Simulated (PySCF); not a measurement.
Species: C3H8F3OPSi.
SMILES: `C[P@](=O)(C[SiH3])C(F)(F)F`

A linear-response calculation (PySCF, def2-SVPD basis, gas phase, vertical, core orbitals frozen in the response) gave these numbers; the functional is withheld.

Orbital energies (eV): HOMO-3 -11.20, HOMO-2 -11.04, HOMO-1 -9.81, HOMO -9.78, LUMO 0.75, LUMO+1 1.28, LUMO+2 1.48.

| state | E (eV) | f | main configurations (H = HOMO, L = LUMO) |
| --- | --- | --- | --- |
| S1 | 7.47 | 0.032 | H→L (48%), H→L+4 (21%), H→L+2 (15%) |
| S2 | 7.54 | 0.012 | H-1→L (43%), H-1→L+4 (21%), H-1→L+2 (16%) |
| S3 | 8.10 | 0.022 | H→L (33%), H→L+4 (16%), H→L+1 (15%) |
| S4 | 8.16 | 0.0041 | H→L+2 (21%), H-1→L+2 (17%), H→L+7 (10%) |
| S5 | 8.27 | 0.0026 | H-1→L (37%), H-1→L+2 (16%), H-1→L+1 (10%) |
| S6 | 8.39 | 0.026 | H-1→L+1 (37%), H-1→L+2 (21%), H-1→L+8 (11%) |

Triplets, Tamm–Dancoff:

| state | E (eV) | λ (nm) | main configurations (H = HOMO, L = LUMO) |
| --- | --- | --- | --- |
| T1 | 7.10 | 174.6 | H→L (36%), H→L+4 (25%), H→L+2 (16%) |
| T2 | 7.13 | 173.8 | H-1→L (30%), H-1→L+4 (26%), H-1→L+2 (18%) |
| T3 | 7.74 | 160.3 | H-1→L+4 (12%), H-1→L+7 (11%), H-1→L+1 (11%) |
| T4 | 7.85 | 158.0 | H→L (23%), H→L+4 (11%) |

Vertical ionisation energy by ΔSCF with the same functional: 10.46 eV. Mean static polarisability: 91.5 au.

Question: Name the functional.
A. HF
B. PBE
C. CAM-B3LYP
D. PBE0

Answer: C. CAM-B3LYP is range-separated, 19% exact exchange at short range and 65% at long range (ω = 0.33 bohr⁻¹). In this run −ε(HOMO) = 9.78 eV differs from the ΔSCF value by -0.68 eV, and S1 differs from the orbital gap of 10.54 eV by -3.07 eV. The ratio −ε(HOMO)/IP is 0.94. Small neutral molecules mostly give 0.85 to 0.93 with CAM-B3LYP, 0.5 to 0.7 with PBE, 0.7 to 0.83 with PBE0; with Hartree–Fock the ratio is 1 or more (Koopmans' value less the relaxation energy is the ΔSCF value).

Theory: TDDFT CAM-B3LYP/def2-SVPD, vertical, gas phase, core orbitals frozen in the response (PySCF 2.14.0, density-fitted response routines). Geometry: PBE0-D3(BJ)/def2-SVP, one conformer, isolated molecule.

The values belong to the conformer `[CH3:1][P@:2](=[O:3])([CH2:4][SiH3:5])[C:6]([F:7])([F:8])[F:9]`: C1–P2–C4–Si5 160°, C1–P2–C6–F7 -62°.

Run time: the TDDFT CAM-B3LYP/def2-SVPD run behind this (17 atoms in its input) took 4.7 min on one thread of Intel Xeon 6975P-C, with a peak memory of 1.2 GiB. The host was shared, so the time is rough.
